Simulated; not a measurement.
Relaxation path of C2H4FSi (charge -1) (drawn as C=[SiH][CH-]F). Method: B3LYP (VWN5)-D3(BJ)/def2-TZVPD, restricted.

```xyz
8

Si    -0.0959     0.5759     0.1277
C      1.5088    -0.3190     0.0526
F      2.6642     0.3408     0.3061
C     -1.5200    -0.2358    -0.1844
H     -0.1241     2.0072     0.4628
H      1.5299    -1.3717    -0.1939
H     -1.4999    -1.2886    -0.4309
H     -2.4631     0.2912    -0.1400
```
Charge -1, spin multiplicity 1.

Energy above the end point at the optimiser's evaluations (trial steps that it rejected included):

```csv
evaluation,kcal/mol
1,10.58
2,2.45
3,0.33
4,0.11
5,0.02
6,0.00
7,0.00
8,0.00
```

Distances along the way (Å):

```json
[
 {"evaluation": "1", "Si1–C2": "1.84", "Si1–C4": "1.67", "C2–F3": "1.35"},
 {"evaluation": "2", "Si1–C2": "1.80", "Si1–C4": "1.71", "C2–F3": "1.38"},
 {"evaluation": "3", "Si1–C2": "1.74", "Si1–C4": "1.75", "C2–F3": "1.41"},
 {"evaluation": "5", "Si1–C2": "1.75", "Si1–C4": "1.74", "C2–F3": "1.42"},
 {"evaluation": "6", "Si1–C2": "1.75", "Si1–C4": "1.74", "C2–F3": "1.42"},
 {"evaluation": "8", "Si1–C2": "1.75", "Si1–C4": "1.74", "C2–F3": "1.43"}
]
```

Outcome: the intended bonds are there; first-order saddle, 50i cm⁻¹ (Cs). The symmetry of the start probably held the run here. Following the imaginary mode down leads 0.01 kcal/mol lower, to a minimum (same bonds; C1). Another start of this set ends 67.5 kcal/mol lower than that end (C/C=[Si-]\F; Cs).
